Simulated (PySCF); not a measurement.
Ground-state electric properties of a mixed set of molecules.

All values: CAM-B3LYP/def2-SVPD (PySCF) at GFN2-xTB geometries, gas phase, one conformer each. Core orbitals are frozen in the response; Δα² is half the sum of the squared differences of the principal polarisabilities.

Task: Rank by HOMO energy, lowest first.
A. `C#CCCC(C)C`
B. `CC[C@@H]1O[SiH2]OC1=O`
C. `C=CP(P)CCC`
D. `FC(F)F`
E. `C1=CSCC1`
F. `CCCCC1C=C1`

Result: D (-13.08 eV), B (-9.54 eV), A (-9.06 eV), F (-8.46 eV), C (-7.45 eV), E (-7.06 eV).

Task: Rank by dipole moment, highest first.
A. `[CH:1]1=[CH:2][S:3][CH2:4][CH2:5]1` with C1–C2–S3–C4 6°, C2–S3–C4–C5 -10°, S3–C4–C5–C1 13°, C2–C1–C5–C4 -10° (2,3-dihydrothiophene)
B. `[CH2:1]=[CH:2][CH2:3][P@:4](=[CH2:5])([CH3:6])[PH2:7]` with C1–C2–C3–P4 108°, C2–C3–P4–C5 -76°, C3–P4–P7–H 173° and -95°
C. `[O:1]=[CH:2][C@@H:3]1[SiH2:4][O:5][Si@H:6]1[O:7][SiH3:8]` with O1–C2–C3–Si4 46°, O5–Si6–O7–Si8 6°
D. `[CH:1]#[C:2][CH2:3][CH2:4][CH:5]([CH3:6])[CH3:7]` with C2–C3–C4–C5 59°, C3–C4–C5–C6 -173°
E. `[CH2:1]=[CH:2][P:3]([PH2:4])[CH2:5][CH2:6][CH3:7]` with C1–C2–P3–P4 -20°, C2–P3–P4–H 173° and 81°, C2–P3–C5–C6 172°, P3–C5–C6–C7 178°
F. `C1C[C@H]2CC[C@@H]1C2` (norbornane)

Result: C (3.48 D), B (1.90 D), A (1.72 D), E (0.78 D), D (0.62 D), F (0.09 D).

All values together:

```json
{"SMILES": "CCCCC1C=C1", "formula": "C7H12", "μ (D)": "0.37", "HOMO (eV)": "-8.46", "LUMO (eV)": "1.12", "α (Å³)": "11.98", "Δα (Å³)": "3.66", "electrons": "54", "α per electron (Å³)": "0.222"}
{"SMILES": "CC[C@@H]1O[SiH2]OC1=O", "formula": "C4H8O3Si", "μ (D)": "3.36", "HOMO (eV)": "-9.54", "LUMO (eV)": "0.56", "α (Å³)": "11.12", "Δα (Å³)": "2.29", "electrons": "70", "α per electron (Å³)": "0.159"}
{"SMILES": "C1=CSCC1", "formula": "C4H6S", "μ (D)": "1.72", "HOMO (eV)": "-7.06", "LUMO (eV)": "1.30", "α (Å³)": "9.51", "Δα (Å³)": "3.66", "electrons": "46", "α per electron (Å³)": "0.207"}
{"SMILES": "C=CP(P)CCC", "formula": "C5H12P2", "μ (D)": "0.78", "HOMO (eV)": "-7.45", "LUMO (eV)": "0.86", "α (Å³)": "16.98", "Δα (Å³)": "5.52", "electrons": "72", "α per electron (Å³)": "0.236"}
{"SMILES": "C=CC[P@](=C)(C)P", "formula": "C5H12P2", "μ (D)": "1.90", "HOMO (eV)": "-6.41", "LUMO (eV)": "0.71", "α (Å³)": "18.11", "Δα (Å³)": "6.69", "electrons": "72", "α per electron (Å³)": "0.252"}
{"SMILES": "C#CCCC(C)C", "formula": "C7H12", "μ (D)": "0.62", "HOMO (eV)": "-9.06", "LUMO (eV)": "1.31", "α (Å³)": "12.09", "Δα (Å³)": "2.93", "electrons": "54", "α per electron (Å³)": "0.224"}
{"SMILES": "FC(F)F", "formula": "CHF3", "μ (D)": "1.67", "HOMO (eV)": "-13.08", "LUMO (eV)": "1.31", "α (Å³)": "2.71", "Δα (Å³)": "0.14", "electrons": "34", "α per electron (Å³)": "0.080"}
{"SMILES": "C1C[C@H]2CC[C@@H]1C2", "formula": "C7H12", "μ (D)": "0.09", "HOMO (eV)": "-9.52", "LUMO (eV)": "1.35", "α (Å³)": "11.04", "Δα (Å³)": "0.59", "electrons": "54", "α per electron (Å³)": "0.204"}
{"SMILES": "COC[SiH2][SiH3]", "formula": "C2H10OSi2", "μ (D)": "1.66", "HOMO (eV)": "-9.15", "LUMO (eV)": "1.03", "α (Å³)": "13.02", "Δα (Å³)": "2.89", "electrons": "58", "α per electron (Å³)": "0.225"}
{"SMILES": "O=C[C@@H]1[SiH2]O[Si@H]1O[SiH3]", "formula": "C2H8O3Si3", "μ (D)": "3.48", "HOMO (eV)": "-8.89", "LUMO (eV)": "0.22", "α (Å³)": "14.85", "Δα (Å³)": "2.82", "electrons": "86", "α per electron (Å³)": "0.173"}
```

Conformers: `[CH3:1][CH2:2][CH2:3][CH2:4][CH:5]1[CH:6]=[CH:7]1` with C1–C2–C3–C4 180°, C2–C3–C4–C5 179°, C3–C4–C5–C6 -147°; `[CH3:1][CH2:2][C@@H:3]1[O:4][SiH2:5][O:6][C:7]1=[O:8]` with C1–C2–C3–O4 62°; `[CH:1]1=[CH:2][S:3][CH2:4][CH2:5]1` with C1–C2–S3–C4 6°, C2–S3–C4–C5 -10°, S3–C4–C5–C1 13°, C2–C1–C5–C4 -10°; `[CH2:1]=[CH:2][P:3]([PH2:4])[CH2:5][CH2:6][CH3:7]` with C1–C2–P3–P4 -20°, C2–P3–P4–H 173° and 81°, C2–P3–C5–C6 172°, P3–C5–C6–C7 178°; `[CH2:1]=[CH:2][CH2:3][P@:4](=[CH2:5])([CH3:6])[PH2:7]` with C1–C2–C3–P4 108°, C2–C3–P4–C5 -76°, C3–P4–P7–H 173° and -95°; `[CH:1]#[C:2][CH2:3][CH2:4][CH:5]([CH3:6])[CH3:7]` with C2–C3–C4–C5 59°, C3–C4–C5–C6 -173°; `[CH3:1][O:2][CH2:3][SiH2:4][SiH3:5]` with C1–O2–C3–Si4 -179°, O2–C3–Si4–Si5 41°; `[O:1]=[CH:2][C@@H:3]1[SiH2:4][O:5][Si@H:6]1[O:7][SiH3:8]` with O1–C2–C3–Si4 46°, O5–Si6–O7–Si8 6°.

Task: How closely does the mean polarisability follow the number of electrons in this set?

Result: The correlation coefficient is 0.82; α per electron runs from 0.080 to 0.252 Å³.

Cost: 10 timed runs behind this (TDDFT CAM-B3LYP/def2-SVPD; inputs of 5 to 19 atoms) took 4.8 s to 2.1 min of wall time each (median 55 s), on one thread of various Arm Neoverse and Intel Xeon processors (where recorded). Some hosts were shared with other jobs.
